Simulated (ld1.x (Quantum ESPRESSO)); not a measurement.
Ra: TM pseudisation with Wu–Cohen, scalar-relativistic reference atom.

ld1.x (Quantum ESPRESSO) 7.5 input, shortened:

```
&input
   title='Ra', zed=88., rel=1, dft='WC', iswitch=3,
   config='[Rn] 6d1 7s1 7p0'
 /
 &inputp
   pseudotype=2, tm=.true., lloc=1,
   nlcc=.false.
 /
3
7S  1  0   1.00   0.00  3.05  3.05  0.0
6D  3  2   1.00   0.00  4.20  4.20  0.0
7P  2  1   0.00   0.00  3.60  3.60  0.0
 &test
   configts(1)='6d1 7s1 7p0'
 /
```

All-electron outer shells of the reference configuration (Wu–Cohen, scalar-relativistic, ld1.x):

| shell | level (eV) | outermost node (bohr) | outermost maximum (bohr) |
| --- | --- | --- | --- |
| 6s | -34.52 | 0.86 | 1.51 |
| 6p | -16.17 | 0.98 | 1.84 |
| 7s | -3.12 | 2.00 | 4.10 |
| 6d | -1.11 | 1.22 | 3.07 |
| 7p | -0.92 | 2.58 | 5.81 |

**Question.** Does the generator finish with these settings?

**Answer.** Yes, a potential is produced and its reference levels are reproduced.

**Question.** Estimate the cutoffs (Ry, on a coarse ladder) from which the occupation-weighted sum of valence levels, in a spherical-Bessel basis at the reference potential, stays within 10 and 1 mRy of its value at 400 Ry.

**Answer.** 8 Ry and 12 Ry.

**Question.** Does the potential have ghost states?

**Answer.** Ghost state, extra bound levels that the all-electron valence spectrum of the same l lacks: s at -80.6 eV. A true bound ghost makes a file unfit for plane-wave use.

**Question.** Which valence shell sets the plane-wave cutoff?

**Answer.** 7s: its level needs 12 Ry to come within 1 mRy, against 8 Ry for 6d.

Its largest configuration-test error is +1568 meV (6d0 7s0 7p1), which is poor. 1 of 7 tests not solved or not reliable. Not counted: 6d0 7s0 7p2 (solver errors, printed error +2.5 eV).

The calculation behind this needed 1.8 s of wall time on one thread (processor not recorded).
